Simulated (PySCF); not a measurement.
# Spin states and ions at one geometry of [Pb(CCH)3]+

PySCF 2.14.0, RKS B3LYP, Pb def2-SVP with ECP60, C def2-SVP, H def2-SVP; non-relativistic Hamiltonian with scalar-relativistic core potentials where named; density fitting; no spin-orbit coupling; singlets restricted, open shells unrestricted. The geometry is relaxed for charge +1, singlet, vacuum:

```xyz
10

Pb    0.0000    0.0000   -0.7636
C     2.0922    0.0000   -0.7632
C     3.3093    0.0000   -0.7633
H     4.3894    0.0001   -0.7639
C    -1.0461    1.8119   -0.7632
C    -1.6547    2.8659   -0.7633
H    -2.1947    3.8013   -0.7639
C    -1.0461   -1.8119   -0.7632
C    -1.6546   -2.8659   -0.7633
H    -2.1946   -3.8013   -0.7639
```

Energies count from the relaxed state; an electron taken off or put on is at rest in vacuum. Charges and spins are Mulliken's.

| state | energy (eV) | spin squared | charge on Pb1 (e) | spin on Pb1 (e) | dipole about the centre of mass (D) |
| --- | --- | --- | --- | --- | --- |
| charge +1, singlet, vacuum | 0.00 | 0.00 | 0.87 | 0.00 | 0.00 |
| charge +1, triplet, vacuum | 3.54 | 2.01 | 0.56 | 0.72 | 1.08 |
| charge 0, doublet, vacuum | -6.42 | 0.76 | 0.38 | 0.80 | 0.00 |

Problem. What does the state charge +2, doublet, vacuum give?

Solution. energy (eV) 14.71, spin squared 0.75, charge on Pb1 (e) 1.04, spin on Pb1 (e) -0.05, dipole about the centre of mass (D) 0.00.

With an electron taken off (doublet) the charges change, summed by element, by Pb +0.16 e, C +0.64 e, H +0.20 e. The vertical ionisation energy is 14.71 eV, against −ε(HOMO) = 12.80 eV of the relaxed state. The level lies 1.9 eV too high, as is usual for semilocal functionals and global hybrids, which keep a self-interaction error.

With an electron put on (doublet) the charges change, summed by element, by Pb -0.49 e, C -0.31 e, H -0.20 e. The vertical electron affinity is 6.42 eV, against −ε(LUMO) = 8.29 eV of the relaxed state.

Open shells may have lower solutions than those found. Hard to converge, so the more doubtful: charge +1, triplet, vacuum.

Run times: 5 timed runs behind this (inputs of 10 atoms) took 10 s to 2 min of wall time each (median 40 s), on 2 threads of Arm Neoverse N1. The hosts were shared, so the times are rough.
